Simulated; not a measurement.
Q: All-electron atom: Pa2+ in [Hg] 5f2 6p4 6d3 (not the ground configuration). All-electron calculation, scalar-relativistic Kohn-Sham, r2SCAN, spin-polarised, spherical densities, finite nucleus; open shells are filled with parallel spins first (spin-orbit coupling, left out, can overturn this in heavy ions); meta-GGA in the generalised Kohn-Sham scheme; Fermi nuclear charge, rms radius 5.6995 fm. Program: a radial shooting solver on a logarithmic mesh with Libxc functionals. Some entries of the table are withheld. Estimate them.

| orbital | occ. | eigenvalue (Ry) | <1/r> (bohr^-1) |
|---|---|---|---|
| 1s up | 1 | -8307.960 | 120.2 |
| 1s down | 1 | -8307.951 | 120.2 |
| 2s up | 1 | -1550.649 | 28.35 |
| 2s down | 1 | -1550.641 | 28.35 |
| 2p up | 3 | -1293.806 | 23.82 |
| 2p down | 3 | -1293.795 | 23.82 |
| 3s up | 1 | -392.0503 | 10.47 |
| 3s down | 1 | -392.0289 | 10.47 |
| 3p up | 3 | -320.2758 | 9.190 |
| 3p down | 3 | -320.2525 | 9.191 |
| 3d up | 5 | -256.6270 | 8.528 |
| 3d down | 5 | -256.6051 | 8.528 |
| 4s up | 1 | -100.7471 | 4.558 |
| 4s down | 1 | -100.7261 | 4.557 |
| 4p up | 3 | -77.19934 | 4.028 |
| 4p down | 3 | -77.18211 | 4.027 |
| 4d up | 5 | -52.96109 | 3.635 |
| 4d down | 5 | -52.94049 | 3.635 |
| 4f up | 7 | -27.18329 | 3.285 |
| 4f down | 7 | -27.15348 | 3.286 |
| 5s up | 1 | -23.29072 | 2.033 |
| 5s down | 1 | -23.19840 | 2.035 |
| 5p up | 3 | -16.09097 | 1.760 |
| 5p down | 3 | -15.98440 | 1.763 |
| 5d up | 5 | -8.31704 | 1.456 |
| 5d down | 5 | -8.17951 | 1.463 |
| 6s up | 1 | -4.76012 | 0.8705 |
| 6s down | 1 | -4.44372 | 0.8862 |
| 6p up | 3 | (1) | (2) |
| 6p down | 1 | (3) | (4) |
| 5f up | 2 | -1.45194 | 0.8981 |
| 6d up | 3 | -1.25914 | (5) |
| 5f down | 0 | -1.18290 | 0.9320 |
| 6d down | 0 | -0.89799 | (6) |

A: 
(1) 6p up eigenvalue (Ry): -2.99385
(2) 6p up <1/r> (bohr^-1): 0.7076
(3) 6p down eigenvalue (Ry): -2.62189
(4) 6p down <1/r> (bohr^-1): 0.7166
(5) 6d up <1/r> (bohr^-1): 0.4943
(6) 6d down <1/r> (bohr^-1): 0.4676

The run behind this took 0.3 s of wall time on one thread (processor not recorded).
